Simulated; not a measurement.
Computed with an electronic-structure code on PBE0-D4/def2-TZVP structures; ΔE is electronic, products minus reactants. CBS: MP2 limit from def2 TZ/QZ plus the TZ coupled-cluster correction, frozen cores. This one scheme is used for every species. DFT in def2-TZVPP. Each species was taken in one conformer, which may not be the lowest.

`CBB(C)F` + CH₄ → `CB(C)F` + `BC`  (formal exchange of groups at a B–B bond)

| species | PBE0 energy (Eh) |
| --- | --- |
| `CBB(C)F` | -229.82689 |
| CH₄ | -40.47541 |
| `CB(C)F` | -204.44478 |
| `BC` | -65.86804 |

Problem. Work out ΔE.

Solution. ΔE = (-204.44478) + (-65.86804) − (-229.82689) − (-40.47541) = -0.01052 Eh = -0.29 eV. CCSD(T)/CBS gives -0.31 eV.

Largest T1 diagnostic among the species: 0.012.

From PBE to PBE0 (25 % exact exchange), in def2-TZVPP and without D4, ΔE moves by −0.05 eV.

Wall times of runs on species here: PBE0-D4/def2-TZVP vibrational analysis (3 runs), 1.7 to 57 s each. They ran on 2 to 4 threads of Arm Neoverse V2 (where recorded). Some shared hosts; development build.
